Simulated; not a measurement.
PBE against B3LYP (VWN5) for C6H17SSi2, multiplicity 2. Each level is taken at its own relaxed geometries (where no basis is named, def2-SVP; DFT functionals carry a dispersion term only where D3 is named).

The structure compared is the lowest at B3LYP (VWN5) among those that both levels reach and that pass the checks made (modes over 15 cm⁻¹, clear bonding, no singlet with degenerate open orbitals and, where defined, T1 under 0.022 for singlets or 0.03 for open shells and <S²> within 0.1 of the pure value). Its geometry at B3LYP (VWN5):

```xyz
26

C      1.6088    -1.1674     1.2873
Si     1.3954     0.6613     1.0366
C      0.3490     1.3888     2.4283
C      3.0734     1.5206     0.9561
S      0.5012     1.0892    -0.9147
Si    -1.1106    -0.3428    -1.2649
C     -2.0836     0.4048    -2.6987
C     -2.2325    -0.5412     0.2433
C     -0.4115    -2.0225    -1.7708
H      0.9948    -1.7600     1.9770
H      2.3370    -1.7534     0.7130
H     -0.6380     0.9045     2.4935
H      0.8573     1.2606     3.3996
H      0.1856     2.4663     2.2651
H      2.9515     2.5936     0.7345
H      3.7054     1.0816     0.1677
H      3.6040     1.4257     1.9185
H     -1.4406     0.5506    -3.5819
H     -2.9140    -0.2618    -2.9893
H     -2.5091     1.3837    -2.4248
H     -1.7034    -1.0093     1.0889
H     -2.6268     0.4312     0.5795
H     -3.0902    -1.1880    -0.0113
H      0.1691    -2.4759    -0.9515
H     -1.2270    -2.7172    -2.0382
H      0.2546    -1.9229    -2.6430
```
Charge 0, spin multiplicity 2.

| quantity | PBE | B3LYP (VWN5) | PBE − B3LYP (VWN5) |
|---|---|---|---|
| [CH2][Si](C)(C)S[Si](C)(C)C (C1) above [CH2][Si](C)(C)S[Si](C)(C)C (C1) [another conformation or arrangement] (kcal/mol) | 0.4 | 0.3 | 0.0 |
| mean C–H bond (Å) | 1.109 | 1.102 | +0.007 |
| mean C–Si bond (Å) | 1.886 | 1.883 | +0.003 |
| mean S–Si bond (Å) | 2.189 | 2.186 | +0.002 |
| highest mode (cm⁻¹) | 3158 | 3210 | -52 |
| harmonic zero-point energy (kcal/mol) | 128.64 | 131.73 | -3.09 |

Energy differences are electronic, without zero-point terms. The ab initio and DFT runs are unrestricted. B3LYP (VWN5) started from a stationary point reached with GFN2-xTB; PBE started from a stationary point reached with GFN2-xTB. Only some starts were tried; other isomers or loose complexes may lie lower. Modes are matched by rank, not by symmetry. 

B3LYP (VWN5) is itself an approximate functional, so these are differences between two approximations. Differences are taken before rounding.
Like structures have the same bonds, angles within 12° and torsions within 30°; open shells and d-metal species must also agree within 0.045 Å and 12 % in the top mode, and such a diatomic may not be both longer by over 0.015 Å and stiffer by over 3 % at one level, to screen out the grossest mismatches of electronic state.
Bonds are judged by distance (1.2 times the sum of covalent radii, 1.32 for bridging hydrogen, 1.5 where pieces are held stiffly; atoms across a flat four-ring of two O, N, S or halogen bridges, and doubly bridged s-block atoms, are not joined).
